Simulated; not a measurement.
`FC[SiH]1C[SiH2]1` + HI → `I[SiH]1C[SiH2]1` + fluoromethane at 500 K and 1 bar (ligand exchange at the Si–C bond).

Computed with an electronic-structure code on PBE0-D4/def2-TZVP structures; ΔE is electronic, products minus reactants. CBS: MP2 limit from def2 TZ/QZ plus the TZ coupled-cluster correction, frozen cores. This one scheme is used for every species. def2 core potentials past Kr. For I outer-core shells are correlated without core-valence functions, which leaves a few kJ/mol of doubt a bond. One conformer a species, not always the lowest. Close contacts that the SMILES don't draw, and that count in the energies: H···Si 1.63 Å in `FC[SiH]1C[SiH2]1`.

```csv
species,CCSD(T)/CBS energy (Eh),H − E (kJ/mol),S (J/(mol·K))
`FC[SiH]1C[SiH2]1`,-758.20211,264.7,424.9
HI,-298.03592,28.6,221.6
`I[SiH]1C[SiH2]1`,-916.65861,181.0,411.5
`CF`,-139.63461,122.2,244.8
```

H − E and S are ideal-gas, rigid-rotor, harmonic terms from PBE0-D4/def2-TZVP, for one conformer and one mirror image of each species. 1 Eh = 2625.50 kJ/mol, R = 8.31446 J/(mol·K).

Problem. By hand: ΔE, ΔH, ΔS and ΔG.

Solution. ΔE = (-916.65861) + (-139.63461) − (-758.20211) − (-298.03592) = -0.05519 Eh = -144.9 kJ/mol. Δ(H − E) = 181.0 + 122.2 − 264.7 − 28.6 = 9.9, so ΔH = -135.0 kJ/mol. ΔS = 411.5 + 244.8 − 424.9 − 221.6 = 9.8 J/(mol·K). ΔG = -135.0 − 500 × (9.8)/1000 = -139.9 kJ/mol.

Problem. By hand: the equilibrium constant, and the temperature at which ΔG would vanish if ΔH and ΔS stayed fixed.

Solution. log₁₀ K = −ΔG/(RT ln 10) = 14.6. ΔH and −TΔS have one sign here, so there is no such temperature.

The number of gas molecules stays the same, so ΔS is small and ΔH decides. A doubt of 5 kJ/mol in ΔE shifts log₁₀ K by 0.5 here. Other conformers and mirror images would add mixing entropy, several J/(mol·K) or more a flexible species. Modes under 60 cm⁻¹, often nearly free rotors, make the harmonic entropy too high. These are equilibria of isolated gas molecules and say nothing of rates. Largest T1 diagnostic: 0.014 (customary marks: 0.02 for closed shells, 0.045 for open ones).

ΔS is within the doubt of such terms, so its sign, and with it that verdict, could turn.

Wall-clock times of runs on species here (2 to 12 atoms): PBE0-D4/def2-TZVP relaxation (4 runs), 2 to 42 s each; PBE0-D4/def2-TZVP vibrational analysis (4 runs), 3.6 s to 3 min each. They ran on 2 to 4 threads of Arm Neoverse V2 (where recorded). Some hosts were shared with other jobs. The program was a development build.
